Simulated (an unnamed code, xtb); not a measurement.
System: GaH, net charge 0, singlet state. SMILES: [GaH]

Atoms: Ga1, H2. Bonds: Ga1-H2.

Optimised bond lengths (Å) and angles (degrees) at several levels: GFN-FF with xtb; HF/def2-TZVP with the unnamed code; SVWN5/def2-TZVP with the unnamed code; PBE/def2-TZVP with the unnamed code; r2SCAN/def2-TZVP with the unnamed code; PBE0/def2-TZVP with the unnamed code; MP2/def2-TZVP with the unnamed code (core frozen up to and including Ga 3d; only the four valence electrons are correlated).

| coordinate | GFN-FF | HF/def2-TZVP | SVWN5/def2-TZVP | PBE/def2-TZVP | r2SCAN/def2-TZVP | PBE0/def2-TZVP | MP2/def2-TZVP |
|---|---|---|---|---|---|---|---|
| Ga1-H2 | 1.571 | 1.673 | 1.685 | 1.699 | 1.674 | 1.681 | 1.676 |
